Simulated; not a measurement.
Problem. All-electron atom: Rn I in [Rn] (the NIST ground configuration). All-electron calculation, Dirac Kohn-Sham, PBEsol, spin-unpolarised, spherical densities, point nucleus. Program: a radial shooting solver on a logarithmic mesh with Libxc functionals. Some entries of the table are withheld. Estimate them.

orbital,occ.,eigenvalue (Ry),<r> (bohr)
1s1/2,2,-7233.931,0.01503
2s1/2,2,-1315.956,(1)
2p1/2,2,-1265.881,0.05103
2p3/2,4,-1063.740,0.06046
3s1/2,2,-322.6482,0.1625
3p1/2,2,-299.9953,0.1533
3p3/2,4,-254.2781,0.1704
3d3/2,4,-217.6128,(2)
3d5/2,6,-208.0430,(3)
4s1/2,2,(4),0.3565
4p1/2,2,(5),0.3564
4p3/2,4,(6),0.3917
4d3/2,4,-39.30126,0.3925
4d5/2,6,-37.15992,0.4035
4f5/2,6,-16.13820,0.4044
4f7/2,8,-15.62070,0.4102
5s1/2,2,-14.75136,0.7693
5p1/2,2,-11.14000,0.8113
5p3/2,4,-8.73011,0.8957
5d3/2,4,-3.56880,1.058
5d5/2,6,-3.24356,1.093
6s1/2,2,-1.60011,1.867
6p1/2,2,-0.76332,2.231
6p3/2,4,-0.50018,2.590

Solution. 
(1) 2s1/2 <r> (bohr): 0.06250
(2) 3d3/2 <r> (bohr): 0.1475
(3) 3d5/2 <r> (bohr): 0.1527
(4) 4s1/2 eigenvalue (Ry): -76.86711
(5) 4p1/2 eigenvalue (Ry): -66.89870
(6) 4p3/2 eigenvalue (Ry): -55.40005

Cost: the calculation behind this needed 5.5 s of wall time on one thread (processor not recorded).
